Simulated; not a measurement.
Spin states of InCl3, started from a rough parent molecule geometry. Each multiplicity (1, 3) was relaxed separately from this start (or a copy with other small noise):

```xyz
4

In    -0.0032     0.0051     0.0016
Cl     2.2476    -0.2465    -0.4797
Cl    -0.8744    -0.9935     1.8738
Cl    -1.3700     1.2348    -1.3957
```

Charge 0. Energies are electronic, without zero-point terms. Runs at multiplicity 5 are not shown (unconverged, doubtful or too high), so this orders the listed states alone. The multiplicity alone is fixed; the spatial state is the one that the search reached.

Task: What spin state does r2SCAN/def2-TZVP with def2 ECPs (unrestricted) prefer here?

Result: Singlet < triplet. The singlet lies lowest; the triplet follows 61.9 kcal/mol above it.

| state | ΔE (kcal/mol) | <S²> | point group | bonding | Hessian |
|---|---|---|---|---|---|
| singlet | 0.0 | 0.00 | D3h | same bonds, trigonal planar | minimum |
| triplet | 61.9 | 2.01 | Cs | same bonds, pyramidal, angles summing to 287°, with a short Cl···Cl contact of 2.69 Å | minimum |

- singlet: distances In1–Cl2 2.298 Å, In1–Cl3 2.298 Å, In1–Cl4 2.298 Å; angles at In1 120, 120, 120°.
- triplet: distances In1–Cl2 2.543 Å, In1–Cl3 2.354 Å, In1–Cl4 2.543 Å; angles at In1 64, 112, 112°.

Spin–orbit coupling is left out, which matters for heavy atoms.
